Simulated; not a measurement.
Species: Ce2+. Configuration: [Kr] 4d10 4f2 5s2 5p4 6s2 (not the ground configuration). All-electron calculation, Dirac Kohn-Sham, PBEsol, spin-unpolarised, spherical densities, finite nucleus; open shells are shared between the two j in proportion to 2j + 1; Fermi nuclear charge, rms radius 4.8771 fm. Program: a radial shooting solver on a logarithmic mesh with Libxc functionals.

Spin-orbit splittings of the eigenvalues, e(l+1/2) - e(l-1/2), with zeta = 2 splitting/(2l+1) and mean radii in bohr:

shell,occ.,splitting (eV),zeta (eV),<r> j=l-1/2,<r> j=l+1/2
2p,6,446.4,297.6,0.08796,0.09416
3p,6,87.73,58.49,0.2681,0.2803
3d,10,18.86,7.544,0.2513,0.2551
4p,6,18.75,12.50,0.6580,0.6857
4d,10,3.263,1.305,0.7433,0.7533
4f,2,0.3195,0.09129,1.098,1.108
5p,4,2.891,1.928,1.672,1.745

Cost: the calculation behind this took 0.14 s on one thread of Arm Neoverse V2. The host was shared, so the time is rough.
